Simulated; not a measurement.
Gas-phase electronic energies from the program, PBE0-D4/def2-TZVP geometries. CBS: MP2 limit from def2 TZ/QZ plus the TZ coupled-cluster correction, frozen cores. This one scheme is used for every species. DFT in def2-TZVPP. B3LYP here is the variant with VWN-RPA as its local correlation; programs differ in this. HSE06 is defined as in plane-wave codes. Elements past krypton have def2 core potentials. For Se, Te outer-core shells are correlated without core-valence functions, which leaves a few kJ/mol of doubt a bond. Scalar relativity is left out up to krypton. One conformer a species, not always the lowest.

`[SeH][SiH2][TeH]` + `C#CC` → `C#CC[TeH]` + `[SiH3][SeH]`  (formal exchange of groups at a Te–Si bond)

`[SeH][SiH2][TeH]`:

```xyz
7

Se   -0.698    1.759   -0.417
Si    0.365   -0.254   -0.337
Te    1.001   -0.706    2.022
H    -1.208    1.528   -1.779
H    -0.520   -1.307   -0.892
H     1.652   -0.249   -1.077
H    -0.591   -0.770    2.480
```

`C#CC`:

Cartesian coordinates in Å:
```
C 0.126 -1.268 -1.126
C 0.037 -0.373 -0.331
C -0.071 0.708 0.629
H 0.205 -2.061 -1.830
H 0.483 0.475 1.541
H 0.332 1.636 0.216
H -1.114 0.883 0.901
```

`C#CC[TeH]`:

```xyz
8

C     0.795   -0.462   -1.958
C     0.401   -0.402   -0.825
C    -0.081   -0.293    0.525
Te   -0.825    1.723    0.841
H     1.148   -0.527   -2.960
H    -0.906   -0.980    0.712
H     0.715   -0.466    1.249
H    -1.247    1.406    2.416
```

`[SiH3][SeH]`:

Z-matrix (Å, degrees):
```
Si
Se 1 2.279
H 1 1.484 2 111.4
H 1 1.484 2 111.5 3 -122.1
H 1 1.483 2 104.9 3 119.0
H 2 1.469 1 93.0 3 60.4
```

```tsv
level	ΔE (kcal/mol)	difference from CCSD(T)/CBS
LDA (SPW92)	25.7	1.1
revPBE-D4	24.2	-0.4
BLYP-D4	22.9	-1.7
r2SCAN-D4	25.6	1.0
B97M-V	24.6	0.0
PBE0-D4	26.3	1.7
B3LYP-D4	24.2	-0.4
r2SCANh-D4	26.0	1.4
HSE06-D4	26.3	1.7
BHLYP-D4	25.6	1.0
CAM-B3LYP-D4	24.2	-0.4
ωB97X-V	24.7	0.1
ωB97M-V	24.9	0.3
B2PLYP	24.0	-0.6
PBE-QIDH	26.0	1.4
PBE	25.1	0.5
revPBE	24.8	0.2
BLYP	22.7	-1.9
r2SCAN	25.6	1.0
PBE0	26.0	1.4
B3LYP	23.8	-0.8
r2SCANh	26.0	1.4
r2SCAN0	26.5	1.9
HSE06	26.0	1.4
CAM-B3LYP	23.9	-0.7
LC-ωPBE	25.9	1.3
RPA@PBE/def2-TZVPP	21.3	-3.3
HF/def2-SVP	26.1	1.5
MP2/def2-SVP	25.0	0.4
CCSD/def2-SVP	24.7	0.1
CCSD(T)/def2-SVP	24.4	-0.2
HF/def2-TZVPP	24.8	0.2
MP2/def2-TZVPP	24.2	-0.4
SCS-MP2/def2-TZVPP	23.1	-1.5
CCSD(T)/def2-TZVPP	23.4	-1.2
HF/def2-QZVPP	24.7	0.1
MP2/def2-QZVPP	24.9	0.3
HF/CBS(def2)	24.7	0.1
MP2/CBS(def2)	25.5	0.9
CCSD/CBS(def2)	24.9	0.3
CCSD(T)/CBS	24.6	0
```

Largest T1 diagnostic among the species: 0.011.

From BLYP to BHLYP (50 % exact exchange), in def2-TZVPP and without D4, ΔE moves by +1.9 kcal/mol. Leaving LDA and LC-ωPBE aside and taking each functional with its dispersion term where it has one, the values, not all of them listed here, spread over 3.6 kcal/mol, from BLYP-D4 to r2SCAN0-D4.

CCSD(T)/CBS has its own doubt, a few kJ/mol and more with outer-core shells, so smaller differences from it don't rank the levels.

Wall-clock times of runs on species here (6 to 8 atoms): revPBE-D4/def2-TZVPP single point (4 runs), 0.6 to 1.9 s each; BHLYP-D4/def2-TZVPP single point (4 runs), 0.8 to 3.9 s each; CAM-B3LYP-D4/def2-TZVPP single point (4 runs), 0.85 to 3.1 s each; r2SCANh-D4/def2-TZVPP single point (4 runs), 1.4 to 5 s each; wB97M-V/def2-TZVPP single point (4 runs), 2.6 to 12 s each; PBE0-D4/def2-TZVP vibrational analysis (4 runs), 21 s to 1.9 min each. They ran on 2 to 4 threads of various Arm Neoverse and Intel Xeon processors (where recorded). Some hosts were shared, and the program was a development build.
